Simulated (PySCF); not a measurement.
C₄H₄Cl₂, SMILES C#CCC(Cl)Cl. Atoms are numbered in the order given.

```xyz
10

C     -2.0076    -0.0114     2.5013
C     -1.2822    -0.4611     1.6434
C     -0.3876    -0.9914     0.6188
C      0.5141     0.0790    -0.0001
Cl     1.6970    -0.7004    -1.1070
Cl    -0.4479     1.3212    -0.8615
H     -2.6576     0.3858     3.2579
H      0.2677    -1.7647     1.0534
H     -0.9603    -1.4725    -0.1911
H      1.0965     0.6075     0.7626
```
Charge 0, spin multiplicity 1.

The structure is a stationary point at B3LYP-D3(BJ)/def2-SVP. One conformer was computed; it need not be the lowest.

Method: PBE/def2-TZVP (PySCF).

Atomic charges (e):

```tsv
atom	IAO	meta-Löwdin
C1	-0.23	-0.20
C2	-0.03	-0.04
C3	-0.28	-0.21
C4	-0.09	-0.02
Cl5	-0.07	-0.09
Cl6	-0.06	-0.08
H7	0.20	0.18
H8	0.19	0.16
H9	0.19	0.15
H10	0.19	0.16
```

Q: Give the Mayer and Wiberg (Löwdin basis) orders of the bonds. (An estimate is asked for; the answer gives what the named calculation found.)

A: 
| bond | Mayer | Wiberg |
|---|---|---|
| C1–C2 | 2.69 | 2.95 |
| C2–C3 | 1.15 | 1.30 |
| C3–C4 | 1.00 | 1.23 |
| C4–Cl5 | 1.10 | 1.62 |
| C4–Cl6 | 1.12 | 1.63 |
| C1–H7 | 1.00 | 0.92 |
| C3–H8 | 0.92 | 0.80 |
| C3–H9 | 0.92 | 0.81 |
| C4–H10 | 0.95 | 0.87 |
